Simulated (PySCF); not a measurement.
PySCF was given this input:
```python
from pyscf import gto, scf, dft

mol = gto.M(
    atom='''
C    -1.572104   -0.621748   -0.509467
C    -0.517923    0.089625   -0.152124
Cl   -0.626618    1.715565    0.413803
C     0.895252   -0.442321   -0.167265
F     1.026458   -1.439487   -1.071382
F     1.217762   -0.982723    1.034371
H    -1.451305   -1.634373   -0.853447
H    -2.567225   -0.217018   -0.477296
H     1.641704    0.333347   -0.397672
''',
    basis='pcseg-0',
    charge=0,
    spin=0,
    verbose=4,
    max_memory=1800,
)

mf = dft.RKS(mol)
mf.xc = 'b3lyp'
mf = mf.density_fit(auxbasis='def2-universal-jkfit')
mf.kernel()
```

**Question.** Give the total energy at the level DF-B3LYP/pcseg-0 in PySCF.

**Answer.** -21076.9196 eV

**Question.** Predict the Mulliken (on the basis functions themselves) charges in atom order from DF-B3LYP/pcseg-0.

**Answer.** C1 -0.25, C2 -0.39, Cl3 0.09, C4 0.58, F5 -0.35, F6 -0.34, H7 0.23, H8 0.22, H9 0.21
